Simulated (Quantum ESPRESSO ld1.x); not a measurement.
The numbers below are computed, except where a source is named.
Task: The mean radii <r> (bohr) of the occupied orbitals of an atom or ion are listed with their occupations. Level of theory: Dirac Kohn-Sham, PBEsol, spin-unpolarised, spherical densities, point nucleus (ld1.x of Quantum ESPRESSO 7.5).

| orbital | occ. | <r> |
|---|---|---|
| 1s1/2 | 2 | 0.01197 |
| 2s1/2 | 2 | 0.04936 |
| 2p1/2 | 2 | 0.03949 |
| 2p3/2 | 4 | 0.05088 |
| 3s1/2 | 2 | 0.1291 |
| 3p1/2 | 2 | 0.1207 |
| 3p3/2 | 4 | 0.1410 |
| 3d3/2 | 4 | 0.1209 |
| 3d5/2 | 6 | 0.1267 |
| 4s1/2 | 2 | 0.2769 |
| 4p1/2 | 2 | 0.2737 |
| 4p3/2 | 4 | 0.3113 |
| 4d3/2 | 4 | 0.3037 |
| 4d5/2 | 6 | 0.3141 |
| 4f5/2 | 6 | 0.2938 |
| 4f7/2 | 8 | 0.2987 |
| 5s1/2 | 2 | 0.5322 |
| 5p1/2 | 1.66667 | 0.5411 |
| 5p3/2 | 3.33333 | 0.5974 |

Name the element and its charge. Open shells, if any, are shared by 2j + 1.

Result: Z = 100, fermium, charge +33: Fm33+ in [Kr] 4d10 4f14 5s2 5p5. The 1s radius gives Z: for a bare nucleus <r> = (2 gamma + 1)/(2Z) with gamma = sqrt(1 - (Z/c)^2), 0.01184 bohr for Z = 100, and screening makes it slightly larger (0.01197 here). The occupations add up to 67, and the charge is Z minus that.

Timing: the calculation behind this took 0.73 s on one thread (processor not recorded).
